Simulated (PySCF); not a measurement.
Molecule: 4-Chloropyridine (c1c(Cl)ccnc1, C$_{5}$H$_{4}$ClN).

Geometry:
```csv
atom,x (Å),y (Å),z (Å)
Cl1,-0.439,2.781,0.143
C2,-0.167,1.080,0.044
C3,-1.243,0.199,-0.019
C4,-0.959,-1.164,-0.097
N5,0.272,-1.666,-0.114
C6,1.286,-0.808,-0.053
C7,1.132,0.576,0.027
H8,-2.270,0.567,-0.008
H9,-1.784,-1.884,-0.147
H10,2.295,-1.237,-0.069
H11,1.993,1.243,0.074
```

Spin–spin couplings on one PBE0-D3(BJ)/def2-SVP geometry, PySCF 2.14.0 with density-fitted response routines, gas phase, non-relativistic, equivalent pairs averaged (spin–dipole term only in couplings to heteroatoms); isotopes 13C, 1H, 15N; functional B3LYP.

How do the couplings (Hz) change with the basis set? Times are CPU seconds on shared hosts with different chips, so compare them loosely. Far from the basis limit: pcJ-0, 6-31G*, def2-TZVP, cc-pVTZ.

Answers


```tsv
basis set	functions	1J(C4,H9)	1J(C3,H8)	1J(C2,C3)	1J(C3,C4)	1J(C4,N5)	2J(N5,H9)	2J(C3,H9)	core-s
pcJ-0	107	170.7	162.1	49.7	42.8	8.4	-10.9	7.9	10
6-31G*	110	181.8	167.3	86.6	75.4	-8.7	-9.3	6.7	11
pcJ-1	233	189.5	176.6	67.0	58.4	0.4	-12.5	10.4	37
def2-TZVP	247	180.3	167.9	66.3	57.3	1.9	-12.8	10.3	41
cc-pVTZ	270	170.6	159.0	69.9	59.5	-0.4	-12.2	9.4	44
```

The Fermi-contact term samples the wavefunction at the nucleus, which is why sets with added tight s functions (names with J) are made for couplings.
